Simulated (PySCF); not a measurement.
**Pa⁶¹⁺ (protactinium, charge +61): UHF calculation**

Configuration: [Ar] 3d10 4s2, closed-shell 1S. All numbers are calculated (PySCF 2.14, no relativity, point nucleus, in an uncontracted even-tempered set (17 s from 9.8 bohr⁻², ratio 2.5; 11 p from 13 bohr⁻², ratio 2.5; 7 d from 23 bohr⁻², ratio 2.5; 4 f from 56 bohr⁻², ratio 2.7; 4 g from 84 bohr⁻², ratio 2.7)).

* Total energy: -21886.366051 hartree
* One-electron energy: -25118.8686 hartree
* Hartree (Coulomb) energy: 3515.6447 hartree
* Exchange energy: -283.1422 hartree
* Kinetic energy: 21877.50185 hartree
* ⟨S²⟩: 0.0000
* ⟨L²⟩: 0.000
* Sum of ⟨r⟩: 3.871 bohr
* Sum of ⟨r²⟩: 0.7488 bohr²
* Density at the nucleus (Gaussians lack the cusp): 539000 bohr⁻³

| shell | electrons | mean orbital energy (eV) | rms radius, mean of both spins (bohr) |
| --- | --- | --- | --- |
| 1s | 2 | -102554.0 | 0.0192 |
| 2s | 2 | -20880.7 | 0.0751 |
| 2p | 6 | -20307.1 | 0.0644 |
| 3s | 2 | -7783.7 | 0.180 |
| 3p | 6 | -7513.2 | 0.172 |
| 3d | 10 | -7034.9 | 0.149 |
| 4s | 2 | -3944.6 | 0.352 |

A non-relativistic calculation at this Z misses sizeable relativistic shifts. Spin-orbit coupling, which splits the p, d and f shells strongly at this Z, is absent.

Spin-orbit constants ζ (cm⁻¹) from the X2C one-electron operator on these orbitals (non-relativistic here): bare nucleus, nucleus screened by l(l+1)(2l+1)/3 electrons, and screened by the Breit-Pauli mean field of the electrons.

```csv
shell,bare,screened nucleus,mean field
2p,11110000,10870000,10740000
3p,2522000,2467000,2434000
3d,581000,517200,510300
```

Cost: the PySCF run behind this took 23 s of wall time on one thread of Arm Neoverse N1. The host was shared, so the time is rough. Work shared with other runs, such as the integrals, isn't counted.
